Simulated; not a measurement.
Mn IV, 22 electrons, occupied as [Ne] 3s1.5 3p6 3d4 4s0.5 (fractional occupations, a model configuration). Calculated with a radial shooting solver on a logarithmic mesh with Libxc functionals: non-relativistic Kohn-Sham, SCAN, spin-polarised, spherical densities, point nucleus; open shells are filled with parallel spins first; meta-GGA in the generalised Kohn-Sham scheme.

X-ray form factor f0, the Fourier transform of the density (f0(0) = 22):

sin(theta)/lambda (1/angstrom)  f0 (electrons)
0.05                                    21.725
0.1                                     20.953
0.15                                    19.816
0.2                                     18.466
0.25                                    17.031
0.3                                     15.601
0.4                                     12.978
0.5                                     10.852
0.6                                      9.270
0.8                                      7.366
1                                        6.329
1.25                                     5.354
1.5                                      4.439
2                                        2.922

Run time: the calculation behind this took 0.18 s of wall time on one thread (processor not recorded).
